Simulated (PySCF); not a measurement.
Some computed properties have been withheld. Give your best values.

C6H10O.
Cartesian coordinates in Å at the GFN2-xTB level; atoms count from 1:
```xyz
17
C6H10O angstrom
C     -1.2981    0.0258    0.7295
C     -1.0677    0.9028   -0.5147
C      0.0625    0.1216   -1.2134
C      1.3747    0.3644   -0.4421
C      1.1436   -0.5116    0.8028
C     -0.2544   -1.0843    0.4972
O     -0.2433   -1.2260   -0.9104
H     -1.1291    0.5572    1.6634
H     -2.3033   -0.3930    0.7407
H     -0.7716    1.9207   -0.2710
H     -1.9536    0.9365   -1.1473
H      0.1259    0.2639   -2.2903
H      2.2270    0.0143   -1.0228
H      1.5208    1.4156   -0.2034
H      1.1598    0.0543    1.7316
H      1.8779   -1.3132    0.8673
H     -0.4782   -2.0370    0.9727
```

```tsv
property	level	value
point group of the GFN2-xTB geometry	GFN2-xTB	?
rotational constants A, B, C of the GFN2-xTB geometry	GFN2-xTB	3.978, 3.339, 2.905 GHz
dipole moment	B3LYP/def2-SVPD	1.65 D
HOMO energy	B3LYP/def2-SVPD	-7.26 eV
LUMO energy	B3LYP/def2-SVPD	0.37 eV
lowest singlet excitation	TDDFT B3LYP/def2-SVPD	?
strongest line among the 8 lowest singlet transitions	TDDFT B3LYP/def2-SVPD	?
lowest triplet excitation (Tamm–Dancoff)	TDA B3LYP/def2-SVPD	6.64 eV
static isotropic polarisability	B3LYP/def2-SVPD	?
electronic spatial extent ⟨r²⟩ about the centre of nuclear charge	B3LYP/def2-SVPD	?
13C chemical shifts (computed TMS as zero) by class	GIAO PBE0/pcSseg-1	78.5 (C3/C6), 33.5 (C1/C2/C4/C5) ppm
1H chemical shifts (computed TMS as zero) by class	GIAO PBE0/pcSseg-1	4.46 (H12/H17), 1.71 (H9/H11/H13/H16), 1.22 (H8/H10/H14/H15) ppm
isotropic shieldings of nuclei other than C and H, by class	GIAO PBE0/pcSseg-1	?
```

Electronic properties: PySCF, gas phase, density fitting.

Problem. The strongest line among the 8 lowest singlet transitions?

Solution. S6 at 8.11 eV (153 nm, f = 0.037).

Problem. What is the point group of the GFN2-xTB geometry?

Solution. C2v.

Problem. The lowest singlet excitation?

Solution. 6.73 eV (184 nm, f = 0.015).

Problem. The static isotropic polarisability?

Solution. 68.2 au.

Problem. The isotropic shieldings of nuclei other than C and H, by class?

Solution. 225 (O7) ppm.

Problem. The electronic spatial extent ⟨r²⟩ about the centre of nuclear charge?

Solution. 597 bohr².

In atomic units the dipole is 0.65 e·bohr (1 au = 2.5417 D). In wavenumbers S1 is 54300 cm⁻¹ (1 eV = 8065.54 cm⁻¹). Point group C2v permits a dipole; with 1.65 D the species has a pure rotational spectrum.

Wall times with 17 atoms in the input: PBE0/pcSseg-1 NMR shielding, 20 s; TDDFT B3LYP/def2-SVPD, 34 s. They ran on one thread (processor not recorded). The times give a sense of scale, and aren't a controlled comparison.
